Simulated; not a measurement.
Fl, configuration [Rn] 5f14 6d10 7s2 7p2 (a chosen configuration; the ground configuration is not known). Method: scalar-relativistic Kohn-Sham, LDA (Slater exchange, VWN5 correlation), spin-polarised, spherical densities, finite nucleus; open shells are filled with parallel spins first (spin-orbit coupling, left out, can overturn this in heavy ions); Fermi nuclear charge, rms radius 6.1 fm (estimated from 0.836 A^(1/3) + 0.57 fm); hard spherical wall at 2.5 bohr; computed with a radial shooting solver on a logarithmic mesh with Libxc functionals.

Normalised radial functions P(r) = r R(r), r in bohr:

```
   r/bohr * 6p up, o 7s up, + 7p down (the largest magnitude, 1.13, reaches the edge; | marks zero, & curves that meet)
0.0006597                             & o
    0.001                             & o
 0.001504                             &  o
  0.00228                             +* o
 0.003428                             |& o
 0.005197                             |+&
 0.007815                             |o+*
  0.01185                            o|   &
  0.01782                          o  |    +*
  0.02701                         o   |   +*
  0.04061                            o|&
  0.06156                       *+    |    o
  0.09258                      *+     |   o
   0.1403                        o    |  +*
    0.211                        o    |       + *
   0.3199                      *+     |        o
   0.4811                *   +        |o
   0.7293              o              |             +*
    1.097                             |    o    +                *
    1.662      +                      |             *           o
      2.5                             &
```

6p up: eigenvalue -43.245 eV, 4 radial nodes at r = 0.0442, 0.125, 0.279, 0.596 bohr, <r> = 1.12 bohr, 90 % of the charge inside 1.59 bohr. 7s up: eigenvalue 29.007 eV, 6 radial nodes at r = 0.00966, 0.0430, 0.112, 0.242, 0.489, 1.03 bohr, <r> = 1.57 bohr, 90 % of the charge inside 2.06 bohr. 7p down (empty): eigenvalue 69.813 eV, 5 radial nodes at r = 0.0441, 0.125, 0.276, 0.573, 1.24 bohr, <r> = 1.58 bohr, 90 % of the charge inside 2.12 bohr.

The run behind this needed 0.37 s (wall time) on one thread (processor not recorded).
